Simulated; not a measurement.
Reactions of H₆N₂OSi (`N[SiH](N)O`).

Program: an electronic-structure code. Geometries: PBE0-D4/def2-TZVP. ΔE: electronic, gas phase. CBS: MP2 limit from def2 TZ/QZ plus the TZ coupled-cluster correction, frozen cores. This one scheme is used for every species. Functionals use def2-TZVPP. B3LYP here is the variant with VWN-RPA as its local correlation; programs differ in this. Open shells (•) are unrestricted, without spin–orbit coupling. def2 core potentials past Kr. For As, In, Sb outer-core shells are correlated without core-valence functions, which leaves a few kJ/mol of doubt a bond. Scalar relativity is left out up to krypton. One conformer a species, not always the lowest.

```csv
reaction,ωB97M-V (kcal/mol),B3LYP-D4 (kcal/mol),r2SCAN-D4 (kcal/mol),B2PLYP (kcal/mol)
`N[SiH](N)O` + CH₃NH₂ → `CN[SiH](N)O` + NH₃,-0.3,-0.6,-0.4,0.2
`N[SiH](N)O` → `NN` + `O[SiH]`,118.1,116.8,123.7,118.3
`N[SiH](N)O` + silanol → `N[SiH](N)O[SiH3]` + H₂O,-4.5,-5.4,-4.5,-4.0
`N[SiH](N)O` + `C[AsH]C[SiH3]` → `N[Si](N)(O)[SiH3]` + `C[AsH]C`,2.9,0.8,0.7,2.2
`N[SiH](N)O` + `[SiH3][In]([Cl])[Cl]` → `N[SiH](N)[SiH3]` + `[OH][In]([Cl])[Cl]`,39.0,37.6,37.2,38.0
`N[SiH](N)O` + `[SiH3][S][SbH][SiH3]` → `N[SiH](O)S[SiH3]` + `[NH2][SbH][SiH3]`,18.3,18.9,17.8,18.9
`N[SiH](N)O` + `N[SiH](O)F` → `N[Si@H](F)O[Si@@H](N)O` + NH₃,-15.9,-17.0,-16.1,-15.8
`N[SiH](N)O` → `[OH]`• + `N[SiH]N`•,138.5,131.8,131.4,134.4
`N[SiH](N)O` + `FCN[SiH2][SiH3]` → `N[Si](N)(O)F` + `CN[SiH2][SiH3]`,-49.1,-48.7,-49.4,-49.6
`N[SiH](N)O` + HCl → `N[SiH](N)Cl` + H₂O,-0.4,-0.3,-0.7,0.4
```

Problem. Give the CCSD(T)/CBS values in the same order. (An estimate is asked.)

Solution. The program gave: -0.4, 121.0, -5.6, 2.6, 36.9, 19.3, -16.3, 139.1, -50.8, -0.8 kcal/mol.

Largest T1 diagnostic: 0.016, for `O[SiH]`.

Wall times of runs on species here (2 to 14 atoms): PBE0-D4/def2-TZVPP single point (27 runs), 0.2 to 9 s each on 2 to 4 threads, plus one NVIDIA H100 GPU for 3 of the runs; PBE0-D4/def2-TZVP vibrational analysis (22 runs), 0.8 s to 5.6 min each on 2 to 4 threads. They ran on various AMD EPYC, Arm Neoverse and Intel Xeon processors (where recorded). Some hosts and some GPUs were shared with other jobs. The program was a development build.
